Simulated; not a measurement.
Species: Nd2+. Configuration: [Kr] 4d10 4f4 5s2 5p5 6s1 (not the ground configuration).

All-electron calculation, Dirac Kohn-Sham, PBE, spin-unpolarised, spherical densities, finite nucleus; open shells are shared between the two j in proportion to 2j + 1; Fermi nuclear charge, rms radius 4.9123 fm. Program: a radial shooting solver on a logarithmic mesh with Libxc functionals.

Energy parts (eV):
total: -261988.60
kinetic: 282507.90
electron-nucleus: -639089.52
Hartree: 100649.06
exchange-correlation: -6056.04

Orbitals (lengths in bohr, moments of r in powers of bohr):
| orbital | occ. | eigenvalue (eV) | <1/r> | <r^4> |
|---|---|---|---|---|
| 1s1/2 | 2 | -43375.85 | 66.05 | 1.527e-06 |
| 2s1/2 | 2 | -7027.919 | 15.63 | 0.0002480 |
| 2p1/2 | 2 | -6650.147 | 15.62 | 0.0001551 |
| 2p3/2 | 4 | -6130.065 | 14.03 | 0.0001966 |
| 3s1/2 | 2 | -1538.582 | 5.664 | 0.009926 |
| 3p1/2 | 2 | -1377.191 | 5.578 | 0.009161 |
| 3p3/2 | 4 | -1273.357 | 5.182 | 0.01095 |
| 3d3/2 | 4 | -992.2442 | 5.052 | 0.008215 |
| 3d5/2 | 6 | -969.7971 | 4.952 | 0.008684 |
| 4s1/2 | 2 | -320.2406 | 2.352 | 0.2527 |
| 4p1/2 | 2 | -259.3338 | 2.246 | 0.2941 |
| 4p3/2 | 4 | -236.8487 | 2.114 | 0.3507 |
| 4d3/2 | 4 | -136.7528 | 1.893 | 0.5336 |
| 4d5/2 | 6 | -132.7821 | 1.860 | 0.5650 |
| 5s1/2 | 2 | -57.8706 | 0.9125 | 8.292 |
| 5p1/2 | 1.66667 | -41.2874 | 0.8085 | 13.49 |
| 5p3/2 | 3.33333 | -38.0766 | 0.7641 | 16.38 |
| 4f5/2 | 1.71429 | -19.5867 | 1.289 | 5.473 |
| 4f7/2 | 2.28571 | -19.1642 | 1.275 | 5.795 |
| 5d3/2 | 0 | -16.5899 | 0.5308 | 76.42 |
| 5d5/2 | 0 | -16.2875 | 0.5219 | 81.14 |
| 6s1/2 | 1 | -15.2307 | 0.3605 | 277.4 |
| 6p1/2 | 0 | -11.5326 | 0.3071 | 519.1 |
| 6p3/2 | 0 | -11.0439 | 0.2955 | 597.5 |

The highest occupied level is 6s1/2 at -15.231 eV. The configuration is held as typed, so some empty levels lie below it. The density falls to 0.001 e/bohr^3 at r = 4.39 bohr. The electron density at the nucleus is 4.536e+05 e/bohr^3.

Timing: the run behind this took 0.17 s of wall time on one thread of Arm Neoverse V2. The host was shared, so the time is rough.
